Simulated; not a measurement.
A set of 12 reactions (group exchange), with CCSD(T)/CBS values in kJ/mol:

```
                                                                reaction      ΔE
                `[CH3][Zn][CH2]O` + `CC=O` → `[CH3][Zn][CH2]C=O` + CH₃OH   -47.3
  `[SiH3][O][SnH3]` + `OC(F)[SiH3]` → `OC(F)[SiH2][SiH3]` + `[OH][SnH3]`   104.4
                          `NBC(F)F` + `[AlH3]` → `F[CH](F)[AlH2]` + `BN`    24.3
          `B[NH][Al]([CH3])[CH3]` + CH₄ → `BC` + `[CH3][Al]([CH3])[NH2]`   134.6
              `O=[CH][GeH2][AlH2]` + `S=CS` → `[AlH2][GeH3]` + `O=CSC=S`   -20.2
                                    `OCB1C=C1` + CH₄ → `CB1C=C1` + CH₃OH    -1.4
 `B[CH2][Zn][AlH][SiH3]` + `CBr` → `B[CH2][Zn][CH3]` + `[SiH3][AlH][Br]`  -185.8
                   `CC` + `[CH3][GeH2][CH3]` → `C[CH2][GeH2][CH3]` + CH₄    -0.3
`[SiH3]C[S][GaH2]` + `C[CH2][AlH2]` → `C[CH2][AlH][SiH3]` + `C[S][GaH2]`   -10.6
             `[CH3][Ga]([F])[SeH]` + CH₄ → `[CH3][Ga]([CH3])[SeH]` + H–F   102.7
                               `CC(C)O[SiH]` + CH₄ → `CC(C)C` + `O[SiH]`   -20.0
       `N[SiH2][AlH][S][SiH3]` + CH₄ → `[CH3][AlH][S][SiH3]` + `N[SiH3]`     1.9
```

Gas-phase electronic energies from the program, PBE0-D4/def2-TZVP geometries. CBS: MP2 limit from def2 TZ/QZ plus the TZ coupled-cluster correction, frozen cores. This one scheme is used for every species. Functionals use def2-TZVPP. def2 core potentials past Kr. For Br, Ga, Ge, Se, Sn outer-core shells are correlated without core-valence functions, which leaves a few kJ/mol of doubt a bond. Scalar relativity is left out up to krypton. Each species was taken in one conformer, which may not be the lowest. Close contacts that the SMILES don't draw, and that count in the energies: Al···F 1.96 Å in `F[CH](F)[AlH2]`; H···Al 2.00 Å in `N[SiH2][AlH][S][SiH3]`.

(1) Give the mean, mean absolute and largest difference (level minus CCSD(T)/CBS, kJ/mol) for: PBE-D4, r2SCAN-D4, PBE0-D4, ωB97X-V, ωB97M-V, B2PLYP, r2SCAN, MP2/def2-TZVPP, SCS-MP2/def2-TZVPP, CCSD(T)/def2-TZVPP, HF/def2-QZVPP, MP2/def2-QZVPP, MP2/CBS(def2), CCSD/CBS(def2). (An estimate is asked.)

The largest T1 diagnostic in the set is 0.019, for `O=CSC=S` (customary mark 0.02).

CCSD(T)/CBS is a level of theory with its own doubt, and the functionals carry their triple-zeta basis error, so these figures describe this set and don't rank the functionals.

Answers

(1) The calculation gave: 
| level | mean | mean absolute | largest |
| --- | --- | --- | --- |
| PBE-D4 | 0.7 | 9.3 | -29.2 |
| r2SCAN-D4 | 0.8 | 5.7 | 16.4 |
| PBE0-D4 | 0.8 | 6.8 | -19.5 |
| ωB97X-V | 2.0 | 3.6 | 14.6 |
| ωB97M-V | 1.8 | 2.7 | 10.0 |
| B2PLYP | 1.9 | 4.0 | 17.0 |
| r2SCAN | 0.7 | 5.6 | 17.8 |
| MP2/def2-TZVPP | -0.3 | 4.2 | -11.5 |
| SCS-MP2/def2-TZVPP | 1.7 | 4.3 | 12.9 |
| CCSD(T)/def2-TZVPP | 1.2 | 1.8 | 4.4 |
| HF/def2-QZVPP | 5.0 | 12.8 | 31.4 |
| MP2/def2-QZVPP | -1.0 | 4.4 | -14.5 |
| MP2/CBS(def2) | -1.5 | 4.6 | -16.0 |
| CCSD/CBS(def2) | 0.4 | 2.1 | -4.7 |

Wall-clock times of runs on species here (2 to 14 atoms): PBE-D4/def2-TZVPP single point (42 runs), 0.2 to 8 s each on 2 to 4 threads, plus one NVIDIA H100 GPU for 2 of the runs; B97M-V/def2-TZVPP single point (34 runs), 0.45 to 19 s each on 2 to 4 threads, plus one NVIDIA H100 GPU for one of the runs; MP2/def2-QZVPP single point (25 runs), 7 to 57 s each on 2 to 4 threads, plus one NVIDIA H100 GPU for 2 of the runs; PBE0-D4/def2-TZVP vibrational analysis (32 runs), 1.2 s to 6.6 min each on 2 to 4 threads, plus one NVIDIA H100 GPU for 2 of the runs. They ran on various AMD EPYC, Arm Neoverse and Intel Xeon processors (where recorded). Some hosts and some GPUs were shared, so the times are rough. The program was a development build.
